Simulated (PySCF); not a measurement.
Stationary points of AtH₅

These are results of PySCF, PBE0, basis At def2-TZVP with ECP60, H def2-TZVP (scalar-relativistic core potentials, no spin–orbit coupling, density fitting), not measurements.

Relaxations began from a few typed shapes. The search is not exhaustive: other isomers or separated fragments can lie lower, and high-lying points may rest on an excited occupation.

(1) Which is the lowest minimum found?
A. singlet D3h: At–H 1.952 Å (×3), At–H 1.994 Å (×2); H–At–H 90.0° (×6), H–At–H 120.0° (×3), H–At–H 180.0°
B. singlet C4v: At–H 1.722 Å, At–H 1.936 Å (×4); H–At–H 81.8° (×4), H–At–H 88.8° (×4), H–At–H 163.5° (×2)

## Answers

(1) B. The others lie at 109.3 (singlet D3h, a saddle point) kJ/mol above it.

Counting electrons, astatine keeps 2 of its valence electrons outside its bonds, so the VSEPR class is AX5E1 and the expected shape is square pyramidal (C4v), as computed.

For the lowest minimum: spin–orbit coupling, left out here, can matter for elements this heavy.

Of two timed runs behind this (inputs of 6 atoms), the shorter took 46 s of wall time and the longer 49 s, on 2 to 4 threads of Arm Neoverse N1 (where recorded). Some hosts were shared with other jobs, which can slow a run.
